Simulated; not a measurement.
Task: Species: Am LXI. Configuration: [Ar] 3d10 4s2 4p5 (the NIST ground configuration). Method: Dirac Kohn-Sham, PBE, spin-unpolarised, spherical densities, finite nucleus; open shells fill j = l - 1/2 first; Fermi nuclear charge, rms radius 5.9048 fm; computed with a radial shooting solver on a logarithmic mesh with Libxc functionals. Some entries of the table are withheld. Estimate them.

orbital,occ.,eigenvalue (eV),r(max) (bohr),<1/r> (bohr^-1)
1s1/2,2,(1),0.007664,129.8
2s1/2,2,-27187.76,0.04620,33.11
2p1/2,2,-26407.55,0.03264,33.10
2p3/2,4,-21902.96,0.04195,23.69
3s1/2,2,-9415.906,(2),12.21
3p1/2,2,-9066.588,0.1196,12.12
3p3/2,4,-7981.655,0.1375,9.629
3d3/2,4,-7444.106,0.1052,(3)
3d5/2,6,-7224.768,0.1099,(4)
4s1/2,2,(5),(6),5.839
4p1/2,2,-4373.194,(7),5.763
4p3/2,3,-4002.502,(8),4.894

Result: 
(1) 1s1/2 eigenvalue (eV): -128640.1
(2) 3s1/2 r(max) (bohr): 0.1297
(3) 3d3/2 <1/r> (bohr^-1): 9.505
(4) 3d5/2 <1/r> (bohr^-1): 9.020
(5) 4s1/2 eigenvalue (eV): -4529.359
(6) 4s1/2 r(max) (bohr): 0.2739
(7) 4p1/2 r(max) (bohr): 0.2678
(8) 4p3/2 r(max) (bohr): 0.2955

Cost: the calculation behind this took 0.07 s on one thread (processor not recorded).
